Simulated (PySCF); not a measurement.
C3H3F4, SMILES F[CH]CC(F)(F)F (connectivity only; charge and spin as stated), charge +1, multiplicity 1. Atoms are numbered in the order given.

```xyz
10

F      2.6041    -0.7768    -0.1320
C      1.6096    -0.0424     0.0138
C      0.3829    -0.5622     0.5399
C     -0.8722     0.1751     0.0062
F     -1.0397    -0.1307    -1.2661
F     -1.9182    -0.1857     0.7023
F     -0.6758     1.4833     0.1168
H      1.7674     1.0189    -0.2568
H      0.3169    -1.6609     0.4803
H      0.4605    -0.2931     1.6276
```
Charge +1, spin multiplicity 1.

The structure is a stationary point at PBE0-D3(BJ)/def2-SVP. The spin state was assumed, not searched. The isomer is the one that the SMILES or the coordinates give; other isomers of the formula were not compared. One conformer was computed; it need not be the lowest.

Method: PBE/def2-TZVP in PySCF.

ESP charges are fitted to the potential on shells at 1.4 to 2.0 van der Waals radii. Atomic charges (e):

| atom | IAO | meta-Löwdin | ESP fit |
|---|---|---|---|
| F1 | -0.02 | -0.01 | 0.06 |
| C2 | 0.48 | 0.49 | 0.51 |
| C3 | -0.37 | -0.29 | -0.56 |
| C4 | 0.81 | 0.77 | 0.52 |
| F5 | -0.23 | -0.21 | -0.09 |
| F6 | -0.21 | -0.19 | -0.08 |
| F7 | -0.24 | -0.23 | -0.13 |
| H8 | 0.24 | 0.21 | 0.17 |
| H9 | 0.25 | 0.21 | 0.29 |
| H10 | 0.29 | 0.26 | 0.30 |

Computed Mayer and Wiberg (Löwdin basis) orders of the bonds:
| bond | Mayer | Wiberg |
|---|---|---|
| F1–C2 | 1.43 | 2.20 |
| C2–C3 | 1.17 | 1.46 |
| C3–C4 | 0.93 | 1.05 |
| C4–F5 | 1.21 | 1.84 |
| C4–F6 | 1.25 | 1.88 |
| C4–F7 | 1.17 | 1.80 |
| C2–H8 | 0.91 | 0.85 |
| C3–H9 | 0.89 | 0.80 |
| C3–H10 | 0.80 | 0.70 |
